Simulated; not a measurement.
Harmonic frequencies (cm⁻¹) at PBE0-D4/def2-TZVP from the program: 50, 180, 202, 329, 338, 517, 570, 592, 612, 755, 830, 977, 1001, 1055, 1157, 1263, 1288, 1403, 1410, 1452, 1496, 1498, 1630, 3029, 3049, 3067, 3117, 3130, 3621, 3724.

Each molecule was computed in one conformer, which needn't be the lowest.

Question: Which molecule is it?
A. `CC(Cl)BN`
B. `CCB(N)Cl`
C. `CN(C)B(Cl)Cl`
D. `CNB(C)Cl`

Answer: B.

Wall-clock times of runs on species here: PBE0-D4/def2-TZVP vibrational analysis (4 runs), 62 s to 4.8 min each. They ran on 4 threads of AMD EPYC 9R45 or Arm Neoverse V2 (where recorded). Some shared hosts; development build.
